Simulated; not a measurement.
The same path of CH5BO + FH (10 atoms, charge 0, multiplicity 1) was run twice with different band settings. Lost on the way: F9–H10. Made: B1–F9, O2–H10.

Theory: RKS PBE-D4/6-31G*.

Relaxed end points:

```xyz
10
Properties=species:S:1:pos:R:3
B -0.060 -0.083 -0.020
O 0.043 -0.353 1.340
H -0.837 -0.579 1.708
H 0.994 0.168 -0.545
C -1.420 -0.151 -0.798
H -2.280 -0.523 -0.210
H -1.670 0.869 -1.149
H -1.329 -0.767 -1.711
F 0.040 2.303 1.264
H 0.259 1.439 1.608
```

```xyz
10
Properties=species:S:1:pos:R:3
B 0.004 0.452 -0.117
O -0.170 -0.060 1.625
H -1.113 0.134 1.821
H 1.046 -0.116 -0.379
C -1.362 -0.054 -0.759
H -1.491 -1.148 -0.674
H -2.261 0.437 -0.335
H -1.369 0.180 -1.840
F 0.131 1.822 0.092
H 0.324 0.676 2.052
```

Common settings: movable images 9; climbing image yes; spring 5.0 eV/Å²; start path through a guess of the saddle point; force threshold 0.03 eV/Å; end points relaxed.

| run | optimiser | iteration limit |
| --- | --- | --- |
| 1 | quadratic models (default) | 24 |
| 2 | lbfgs | 29 |

(1) What does each run give, and how far can it be trusted?

Results:

(1) Run 1: converged after 22 iterations, highest image 0.262 eV above the first end. The profile has 2 maxima (images 2, 4) with wells between them (image 3): this band takes more than one step, which may be the mechanism or a detour left from its start path. A vibrational analysis at the climbing image gives one clearly imaginary mode, 583i cm⁻¹: a first-order saddle point.
Run 2: not converged after 29 iterations, highest image 0.332 eV above the first end. The band didn't meet its force threshold, so its energies are provisional: the largest band force was still 0.16 eV/Å, and over the last iterations the top stayed at 0.33 eV.
The orbitals stay closed-shell, which can raise the energy where a bond breaks towards radicals; this wasn't checked here.

Timing: 5 timed runs behind this (1 unconverged or failed) lasted 58 s to 16 min of wall time each (median 2.4 min), on one thread of AMD EPYC 7571. Among them: PBE-D4/6-31G* relaxation (2 runs, 10 atoms), 58 to 76 s each; PBE-D4/6-31G* vibrational analysis, 2.4 min; PBE-D4/6-31G* path search (10 atoms), 13 min. Launch command: `dft run input.yaml --threads 1 --pin off --max-ram 2048MiB --backend cpu --events-out ev --progress --plain --runs-dir out`. Each time covers all that its run computed. The hosts were shared, and the program was a development build.
